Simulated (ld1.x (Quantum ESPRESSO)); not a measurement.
## Scattering properties, ultrasoft potential for Hg

ld1.x (Quantum ESPRESSO) 7.5 input, shortened:

```
&input
   title='Hg', zed=80., rel=2, dft='BP', iswitch=3,
   config='[Xe] 4f14 5d10 6s2 6p0', rel_dist='average'
 /
 &inputp
   pseudotype=3, tm=.true., lloc=-1, rcloc=1.15,
   nlcc=.false.,
   which_augfun='PSQ', rmatch_augfun_nc=.true.
 /
8
6S  1  0   2.00   0.00  1.85  2.50  0.0
6S  1  0   0.00   1.95  1.85  2.50  0.0
6P  2  1   0.00   0.00  2.10  2.90  0.0
6P  2  1   0.00   0.60  2.10  2.90  0.0
5D  3  2  10.00   0.00  1.10  1.40  0.0
5D  3  2   0.00  -0.35  1.10  1.40  0.0
4F  4  3  14.00   0.00  0.65  0.85  0.0
4F  4  3   0.00  -3.00  0.65  0.85  0.0
 &test
   configts(1)='4f14 5d10 6s2 6p0'
 /
```

Open shells are filled in proportion to 2j + 1 (rel_dist='average').

The phase is arctan(r·u′/u) with u = r·R(r), unwrapped; energies in Ry, scanned from -9 to 5 Ry. A pole is an energy at which the radial function vanishes at the test radius. The pseudo phase is shifted by a multiple of π to meet the all-electron one at the reference energy, and phase errors are pseudo minus all-electron; the curves can meet again beyond the range given. Levels narrower than the energy grid can be missing from the lists of poles. n/a: not evaluated, since a narrow level or a reset projector energy made the automatic matching unsafe.

```csv
channel,radius (bohr),reference energy (Ry),"poles, all-electron","poles, pseudo",unbroken range about the reference energy with phases within 0.05 rad,phase error 1 Ry above the reference energy (rad)
s,3.16,-0.51,0.22,"0.22, 4.08",below 3.8,-0.000
p1/2,3.16,-0.12,1.13,1.13,n/a,n/a
p3/2,3.16,-0.07,1.53,1.53,n/a,n/a
d3/2,3.16,-0.82,"-0.73, 3.40","-0.73, 3.40",the whole range,-0.000
d5/2,3.16,-0.68,"-0.58, 3.52","-0.58, 3.52",the whole range,-0.000
f5/2,3.16,-7.21,2.66,2.66,the whole range,+0.000
f7/2,3.16,-6.90,2.67,2.68,the whole range,+0.000
```

Note: ghost states, extra bound levels that the all-electron valence spectrum of the same l lacks: p1/2 at -421.0 eV, p3/2 at -375.4 eV (s not tested). A true bound ghost makes a file unfit for plane-wave use. Its overlap operator is not positive definite in a basis up to 400 Ry (lowest eigenvalue s -0.33), so the file is unfit for use: the generalised eigenproblem breaks down once the basis is large enough, and its test numbers describe a broken file.

Phases in the f7/2 channel:

| E (Ry) | all-electron | pseudo |
| --- | --- | --- |
| -9.00 | 1.470 | 1.470 |
| -8.52 | 1.467 | 1.467 |
| -8.04 | 1.464 | 1.464 |
| -7.56 | 1.461 | 1.461 |
| -7.08 | 1.458 | 1.458 |
| -6.60 | 1.454 | 1.454 |
| -6.12 | 1.450 | 1.450 |
| -5.64 | 1.446 | 1.446 |
| -5.16 | 1.441 | 1.441 |
| -4.68 | 1.435 | 1.435 |
| -4.20 | 1.429 | 1.429 |
| -3.72 | 1.422 | 1.422 |
| -3.24 | 1.413 | 1.413 |
| -2.76 | 1.403 | 1.403 |
| -2.28 | 1.391 | 1.391 |
| -1.80 | 1.376 | 1.376 |
| -1.32 | 1.356 | 1.356 |
| -0.84 | 1.329 | 1.329 |
| -0.36 | 1.289 | 1.289 |
| 0.12 | 1.224 | 1.224 |
| 0.60 | 1.091 | 1.091 |
| 1.08 | 0.681 | 0.681 |
| 1.56 | -0.715 | -0.714 |
| 2.04 | -1.343 | -1.343 |
| 2.52 | -1.531 | -1.531 |
| 3.00 | -1.643 | -1.643 |
| 3.48 | -1.762 | -1.761 |
| 3.96 | -2.009 | -2.006 |
| 4.44 | -3.273 | -3.255 |
| 4.92 | -4.335 | -4.331 |

Time and hardware: the run behind this needed 2.5 s (wall time) on one thread (processor not recorded).
